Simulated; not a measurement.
Species: At. Configuration: [Hg] 6p3 7p2 (not the ground configuration).

Calculated with a radial shooting solver on a logarithmic mesh with Libxc functionals: Dirac Kohn-Sham, PBE, spin-unpolarised, spherical densities, finite nucleus; open shells fill j = l - 1/2 first; Fermi nuclear charge, rms radius 5.5391 fm.

Energy parts (hartree):
part                       energy
total                 -22918.9617
kinetic                27020.4345
electron-nucleus      -58255.2530
Hartree                 8731.0852
exchange-correlation    -415.2283

Orbitals (lengths in bohr, moments of r in powers of bohr):
orbital  occ.  eigenvalue (hartree)       <r^4>      <r^2>   <1/r>  small-component weight
1s1/2       2             -3516.182   2.957e-07  0.0003254   107.1                1.06e-01
2s1/2       2             -637.1626  0.00004170   0.004856   26.67                2.46e-02
2p1/2       2             -613.0803  0.00002434   0.003395   26.64                2.48e-02
2p3/2       4             -517.5431  0.00004102   0.004571   20.80                2.15e-02
3s1/2       2             -155.6847    0.001496    0.03142   9.767                8.34e-03
3p1/2       2             -144.7000    0.001286    0.02844   9.680                8.30e-03
3p3/2       4             -123.1636    0.001886    0.03470   8.149                7.36e-03
3d3/2       4             -105.1604    0.001222    0.02633   8.051                7.25e-03
3d5/2       6             -100.6310    0.001368    0.02801   7.719                7.00e-03
4s1/2       2             -36.91076     0.03197     0.1490   4.162                2.92e-03
4p1/2       2             -32.07623     0.03331     0.1503   4.054                2.82e-03
4p3/2       4             -26.69816     0.04773     0.1802   3.526                2.46e-03
4d3/2       4             -18.83266     0.05336     0.1847   3.334                2.26e-03
4d5/2       6             -17.82959     0.05924     0.1948   3.218                2.17e-03
4f5/2       6              -7.58111     0.07885     0.2044   2.906                1.81e-03
4f7/2       8              -7.34245     0.08330     0.2102   2.861                1.78e-03
5s1/2       2              -7.14859      0.6937     0.6979   1.769                8.35e-04
5p1/2       2              -5.41974      0.8971     0.7843   1.652                7.46e-04
5p3/2       4              -4.32454       1.331     0.9534   1.458                6.29e-04
5d3/2       4              -1.86108       3.086      1.387   1.198                4.42e-04
5d5/2       6              -1.71681       3.533      1.481   1.155                4.17e-04
6s1/2       2              -1.00336       24.09      4.046  0.6839                1.60e-04
6p1/2       2              -0.59552       47.10      5.534  0.5809                1.16e-04
6p3/2       1              -0.46218       76.26      7.003  0.5108                9.24e-05
7p1/2       2              -0.07478        3369      47.71  0.1882                1.29e-05
7p3/2       0              -0.06209        4668      56.30  0.1733                1.14e-05

The highest occupied level is 7p1/2 at -2.035 eV. Summed over all electrons, <r^2> = 149.5 bohr^2, which gives a Langevin (diamagnetic) susceptibility term of -118 x 10^-6 cm^3/mol. The electron density at the nucleus is 3.504e+06 e/bohr^3. The density falls to 0.001 e/bohr^3 at r = 5.80 bohr.

Run time: the calculation behind this took 0.18 s on one thread of AMD EPYC 7R43. The host was shared with other jobs.
